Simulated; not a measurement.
`O[CH2][GeH2][OH]` + NH₃ → `N[CH2][GeH2][OH]` + H₂O  (substitution at a C–O bond)

Gas-phase electronic energies from the program, PBE0-D4/def2-TZVP geometries. CCSD(T)/CBS is the MP2 limit (def2-TZVPP, def2-QZVPP) plus CCSD(T) − MP2 in def2-TZVPP, frozen cores. This one scheme is used for every species. DFT in def2-TZVPP. B3LYP here is the variant with VWN-RPA as its local correlation; programs differ in this. For Ge outer-core shells are correlated without core-valence functions, which leaves a few kJ/mol of doubt a bond. Scalar relativity is left out up to krypton. Each species was taken in one conformer, which may not be the lowest.

`O[CH2][GeH2][OH]`:

Z-matrix (Å, degrees):
```
C
Ge 1 1.965
O 1 1.416 2 107.3
H 1 1.098 2 108.9 3 -121.7
H 1 1.097 2 108.3 3 121.5
O 2 1.789 1 107.8 3 -179.5
H 2 1.542 1 110.8 3 60.9
H 2 1.534 1 111.3 3 -64.2
H 3 0.960 1 109.0 2 177.5
H 6 0.959 2 112.5 1 -91.6
```

NH₃:

Cartesian coordinates in Å:
```
N -0.273 0.060 -0.031
H 0.314 0.691 -0.563
H 0.018 0.128 0.936
H -0.059 -0.879 -0.342
```

`N[CH2][GeH2][OH]`:

Cartesian coordinates in Å:
```
N -1.359 -0.829 -0.966
C -0.749 -0.432 0.296
Ge 1.008 0.340 -0.068
O 1.456 1.188 1.442
H -2.223 -1.334 -0.811
H -1.586 -0.020 -1.529
H -0.586 -1.321 0.910
H -1.328 0.277 0.903
H 0.923 1.361 -1.228
H 2.079 -0.721 -0.397
H 2.365 1.492 1.448
```

H₂O:

Cartesian coordinates in Å:
```
O -0.311 0.055 0.228
H 0.213 -0.744 0.137
H 0.098 0.689 -0.365
```

| level | ΔE (kcal/mol) | difference from CCSD(T)/CBS |
| --- | --- | --- |
| LDA (SPW92) | -5.0 | 0.6 |
| PBE-D4 | -4.4 | 1.2 |
| BLYP-D4 | -3.7 | 1.9 |
| B97M-V | -3.7 | 1.9 |
| B3LYP-D4 | -4.0 | 1.6 |
| B2PLYP | -4.1 | 1.5 |
| r2SCAN | -4.0 | 1.6 |
| PBE0 | -4.5 | 1.1 |
| BHLYP | -3.7 | 1.9 |
| CAM-B3LYP | -3.5 | 2.1 |
| CCSD(T)/def2-SVP | -4.6 | 1.0 |
| HF/def2-TZVPP | -3.2 | 2.4 |
| CCSD(T)/def2-TZVPP | -4.9 | 0.7 |
| HF/def2-QZVPP | -3.2 | 2.4 |
| MP2/def2-QZVPP | -6.2 | -0.6 |
| HF/CBS(def2) | -3.2 | 2.4 |
| CCSD(T)/CBS | -5.6 | 0 |

(1) What do rigid-rotor, harmonic-oscillator terms from PBE0-D4/def2-TZVP frequencies (298.15 K, 1 bar) make of the CCSD(T)/CBS value? (An estimate is asked.)

Largest T1 diagnostic among the species: 0.011.

Results:

(1) The calculation gave: ΔZPE = +0.1 kcal/mol, ΔH = -5.6 kcal/mol, ΔS = -8 J/(mol·K), ΔG = -5.0 kcal/mol.

At CCSD(T), def2-SVP lies +1.0 kcal/mol from the extrapolated value and def2-TZVPP +0.7 kcal/mol. From BLYP to BHLYP (50 % exact exchange), in def2-TZVPP and without D4, ΔE moves by −0.9 kcal/mol.

CCSD(T)/CBS has its own doubt, a few kJ/mol and more with outer-core shells, so smaller differences from it don't rank the levels.

Wall times of runs on species here (3 to 11 atoms): BLYP-D4/def2-TZVPP single point (4 runs), 0.2 to 2.4 s each on 2 to 4 threads; PBE-D4/def2-TZVPP single point (4 runs), 0.25 to 2.6 s each on 2 to 4 threads; CCSD(T)/def2-SVP single point (4 runs), 0.15 to 8.5 s each on 2 to 4 threads; CCSD(T)/def2-QZVPP single point (2 runs), 1.4 to 10 s each on 2 threads; MP2/def2-QZVPP single point (2 runs), 15 to 27 s each on 4 threads; PBE0-D4/def2-TZVP vibrational analysis (4 runs), 0.8 s to 2.6 min each on 2 to 4 threads. They ran on various AMD EPYC and Arm Neoverse processors (where recorded). Some hosts were shared, so the times are rough. The program was a development build.
